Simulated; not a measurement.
Cu(acnac)(C3H6) (C8H14CuNO) was relaxed with PBE-D4 (def2-SVP) in these states: charge +1 doublet, neutral singlet. The geometries follow in no particular order.

A:

```xyz
25

Cu    0.357    1.122    0.086
O     1.801   -0.113    0.473
C     1.722   -1.367    0.640
C     2.967   -2.111    1.036
C     0.489   -2.100    0.526
C    -0.809   -1.541    0.303
C    -1.960   -2.504    0.153
N    -1.015   -0.232    0.246
H     2.811   -2.683    1.974
H     3.214   -2.853    0.247
H     3.811   -1.411    1.159
H     0.542   -3.185    0.694
H    -1.755   -3.242   -0.647
H    -2.909   -1.984   -0.076
H    -2.094   -3.077    1.094
H    -1.985   -0.005   -0.017
C     0.844    2.974   -0.705
C    -0.490    3.036   -0.324
C    -1.658    2.936   -1.262
H     1.130    2.816   -1.761
H     1.644    3.302   -0.019
H    -0.717    3.397    0.698
H    -2.508    2.379   -0.818
H    -2.043    3.960   -1.462
H    -1.388    2.484   -2.236
```

B:

Cartesian coordinates in Å:
```
Cu -0.352 0.875 0.591
O -1.256 0.594 -1.108
C -0.814 -0.233 -1.986
C -1.651 -0.359 -3.249
C 0.350 -1.024 -1.881
C 1.258 -1.058 -0.789
C 2.461 -1.971 -0.921
N 1.113 -0.333 0.315
H -1.036 -0.201 -4.158
H -2.095 -1.373 -3.328
H -2.468 0.386 -3.226
H 0.582 -1.679 -2.734
H 2.153 -2.993 -1.220
H 3.030 -2.041 0.027
H 3.148 -1.598 -1.709
H 1.872 -0.487 0.987
C -1.404 2.200 1.666
C -0.282 1.762 2.394
C -0.349 0.747 3.509
H -2.405 1.783 1.870
H -1.383 3.156 1.118
H 0.621 2.401 2.384
H 0.534 0.075 3.513
H -0.372 1.254 4.500
H -1.256 0.115 3.436
```

Judge from the bond lengths which geometry belongs to which state (an estimate).

A is the charge +1 doublet (Cu1–C18 2.133 Å, Cu1–C17 2.072 Å, C3–C5 1.439 Å); B is the neutral singlet (Cu1–C18 2.011 Å, Cu1–C17 2.005 Å, C3–C5 1.412 Å).

Cost: of two timed runs behind this (PBE-D4/def2-SVP relaxation; inputs of 25 atoms), the shorter took 22 s of wall time and the longer 87 s, on 4 threads of Arm Neoverse V2. Launch command: `dft run in.yaml --threads 4 --pin off --events-out ev --progress --plain --max-ram 6963MiB`. The hosts were shared with other jobs. The program was a development build.
